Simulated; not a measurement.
Isolated molecules relaxed with PBE0-D4/def2-TZVP; ΔE leaves out vibrations. CBS: MP2 limit from def2 TZ/QZ plus the TZ coupled-cluster correction, frozen cores. This one scheme is used for every species. Functionals use def2-TZVPP. One conformer a species, not always the lowest.

Reaction (ligand exchange at the Si–O bond): `C=C[Si](O)(O)[SiH3]` + NH₃ → `C=C[Si](N)(O)[SiH3]` + H₂O

| level | ΔE (kJ/mol) |
| --- | --- |
| PBE-D4 | 43.4 |
| ωB97X-V | 46.7 |
| HF/def2-TZVPP | 53.2 |
| HF/def2-QZVPP | 53.0 |

(1) What does CCSD(T)/CBS give? (Estimate.)

Largest T1 diagnostic among the species: 0.013.

## Answers

(1) The program gave: +43.6 kJ/mol. The listed levels differ from it by -0.2, 3.1, 9.6, 9.4 kJ/mol.

The D4 term adds −4.0 kJ/mol with B3LYP and −2.3 kJ/mol with PBE0; it sums over pairs of atoms, weighted by their polarisabilities, and B3LYP, whose exchange is more repulsive, gets the larger term. In def2-TZVPP, CCSD(T) changes the Hartree–Fock value by −6.9 kJ/mol (the triples alone add −0.6 kJ/mol) and MP2 changes it by −8.6 kJ/mol.

B3LYP here is the variant with VWN-RPA as its local correlation; programs differ in this.

CCSD(T)/CBS has its own doubt, a few kJ/mol and more with outer-core shells, so smaller differences from it don't rank the levels.

Wall times of runs on species here (3 to 15 atoms): PBE0-D4/def2-TZVPP single point (4 runs), 0.2 to 2.5 s each on 2 threads, plus one NVIDIA H100 GPU for 2 of the runs; PBE0-D4/def2-TZVP relaxation (4 runs), 0.8 to 65 s each on 2 threads, plus one NVIDIA H100 GPU for 2 of the runs. The processor was AMD EPYC 7R13 (where recorded). Some hosts and some GPUs were shared, and the program was a development build.
